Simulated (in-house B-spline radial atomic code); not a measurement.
Ionising Cm with different functionals

Computed with an all-electron radial atomic-structure program (B-spline basis): scalar-relativistic (spin-free X2C) Hamiltonian, Fermi nucleus of rms radius 5.81532 fm, spin-polarised at highest spin, spherical fractional occupations for the functionals, the average over the highest-spin determinants for Hartree-Fock. The ionisation energy is the difference of two self-consistent energies, [Rn] 5f7 6d1 7s2 → [Rn] 5f7 7s2, without Breit or QED terms; ε is the level of the shell that loses the electron (its least bound occupied spin orbital). There is no spin-orbit coupling in this Hamiltonian.

Hybrids are left out here: with spherical fractional occupations of an open shell their exact exchange keeps a self-interaction that integer-occupation calculations don't have.

```json
{"method": "Hartree-Fock", "rung": "Hartree-Fock", "ΔSCF (eV)": "4.96", "-ε(6d) (eV)": "5.73"}
{"method": "LDA VWN5", "rung": "LDA", "ΔSCF (eV)": "5.85", "-ε(6d) (eV)": "2.60"}
{"method": "LDA PW92", "rung": "LDA", "ΔSCF (eV)": "5.84", "-ε(6d) (eV)": "2.60"}
{"method": "LDA exchange-only", "rung": "LDA", "ΔSCF (eV)": "4.93", "-ε(6d) (eV)": "1.82"}
{"method": "PBE", "rung": "GGA", "ΔSCF (eV)": "5.64", "-ε(6d) (eV)": "2.45"}
{"method": "PBEsol", "rung": "GGA", "ΔSCF (eV)": "5.69", "-ε(6d) (eV)": "2.48"}
{"method": "BLYP", "rung": "GGA", "ΔSCF (eV)": "5.44", "-ε(6d) (eV)": "2.22"}
{"method": "RPBE", "rung": "GGA", "ΔSCF (eV)": "5.57", "-ε(6d) (eV)": "2.40"}
{"method": "PW91", "rung": "GGA", "ΔSCF (eV)": "5.70", "-ε(6d) (eV)": "2.50"}
{"method": "BP86", "rung": "GGA", "ΔSCF (eV)": "5.78", "-ε(6d) (eV)": "2.57"}
{"method": "AM05", "rung": "GGA", "ΔSCF (eV)": "5.64", "-ε(6d) (eV)": "2.44"}
{"method": "OLYP", "rung": "GGA", "ΔSCF (eV)": "5.37", "-ε(6d) (eV)": "2.20"}
{"method": "TPSS", "rung": "meta-GGA", "ΔSCF (eV)": "5.61", "-ε(6d) (eV)": "2.43"}
{"method": "SCAN", "rung": "meta-GGA", "ΔSCF (eV)": "6.01", "-ε(6d) (eV)": "2.75"}
{"method": "r2SCAN", "rung": "meta-GGA", "ΔSCF (eV)": "5.66", "-ε(6d) (eV)": "2.51"}
{"method": "revTPSS", "rung": "meta-GGA", "ΔSCF (eV)": "5.64", "-ε(6d) (eV)": "2.46"}
```

How do they compare with the NIST value?

NIST lists 5.992 eV (measured, ground level to ground level). Errors run from -1.06 to +0.01 eV; SCAN is closest (+0.01 eV), but part of that can be cancellation, since the calculations leave out spin-orbit coupling, Breit-QED terms, multiplet and fine-structure energies. Hartree-Fock also lacks correlation.

Cost: 16 timed runs behind this took 0.5 to 0.97 s of wall time each (median 0.57 s), on one thread (processor not recorded).
